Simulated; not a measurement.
Input for the program:
Input:
```yaml
crystal:
  periodic: [false, false, false]
  atoms:
    - {symbol: N, position_ang: [-1.09818464, 0.24883739, 0.18204870]}
    - {symbol: C, position_ang: [0.11446458, -0.30354462, 0.21455972]}
    - {symbol: O, position_ang: [1.09913303, 0.03243851, -0.41900695]}
    - {symbol: H, position_ang: [-1.79255916, -0.18010200, 0.79035636]}
basis:
  gaussian:
    orbitals: cc-pVDZ
hamiltonian:
  xc: pbe
magnetization: {spin_polarized: true, initial_magnetization: 2}
```

Q: Predict the <S^2> from PBE/cc-pVDZ.

A: 2.007

Q: Estimate the number of basis functions that PBE/cc-pVDZ returns for this input.

A: 47

Q: Give the total energy at the level PBE/cc-pVDZ.

A: -168.3749 Eh
